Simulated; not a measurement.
Consider the formal exchange of groups at the Si–N bond: `CB(C)[SiH2]N` + CH₄ → `C[SiH2]B(C)C` + NH₃.

Isolated molecules relaxed with PBE0-D4/def2-TZVP; ΔE leaves out vibrations. CCSD(T)/CBS is the MP2 limit (def2-TZVPP, def2-QZVPP) plus CCSD(T) − MP2 in def2-TZVPP, frozen cores. This one scheme is used for every species. Functionals use def2-TZVPP. Each species was taken in one conformer, which may not be the lowest.

| species | PBE-D4 energy (Eh) |
| --- | --- |
| `CB(C)[SiH2]N` | -451.04071 |
| CH₄ | -40.46517 |
| `C[SiH2]B(C)C` | -434.97980 |
| NH₃ | -56.51101 |

(1) Work out ΔE.

Largest T1 diagnostic among the species: 0.011.

Answers

(1) ΔE = (-434.97980) + (-56.51101) − (-451.04071) − (-40.46517) = 0.01507 Eh = +0.41 eV. CCSD(T)/CBS gives +0.45 eV.

In def2-TZVPP, CCSD(T) changes the Hartree–Fock value by −0.11 eV (the triples alone add −0.01 eV) and MP2 changes it by −0.10 eV.

Wall-clock times of runs on species here: CCSD(T)/def2-TZVPP single point (4 runs), 0.55 s to 16 min each. They ran on 2 to 4 threads of AMD EPYC 7R13 or Arm Neoverse V2 (where recorded). Some shared hosts; development build.
